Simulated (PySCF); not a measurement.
**Nuclear repulsion and electron count by hand**

System: CHO₂ (SMILES O=[C]O), doublet, geometry from GFN2-xTB. Level: PySCF with HF/def2-SVP. Sums are taken with unrounded values, so a last digit can differ.

Coordinates (Å):

```
atom         x         y         z
----  --------  --------  --------
O1    -1.03300  -0.39413  -0.00168
C2    -0.02709   0.41048  -0.01284
O3     1.15649   0.25597   0.00752
H4    -0.82538  -1.35760   0.03037
```

**Question.** Work out the nuclear repulsion energy and the numbers of alpha and beta electrons.

**Answer.** In atomic units each pair adds Z_i Z_j / r_ij, with r in bohr (1 bohr = 0.529177 Å).
| pair | r (Å) | r (bohr) | Z_i Z_j | term (Eh) |
|---|---|---|---|---|
| O1-C2 | 1.2882 | 2.4343 | 48 | 19.7184 |
| O1-O3 | 2.2840 | 4.3161 | 64 | 14.8282 |
| O1-H4 | 0.9861 | 1.8635 | 8 | 4.2930 |
| C2-O3 | 1.1938 | 2.2560 | 48 | 21.2769 |
| C2-H4 | 1.9404 | 3.6669 | 6 | 1.6363 |
| O3-H4 | 2.5558 | 4.8297 | 8 | 1.6564 |
The sum is 63.4092 Eh; PySCF gives 63.4092 Eh. The atomic numbers add up to 23, so at charge +0 there are 23 electrons; multiplicity 2 means 1 unpaired, so 12 alpha and 11 beta.
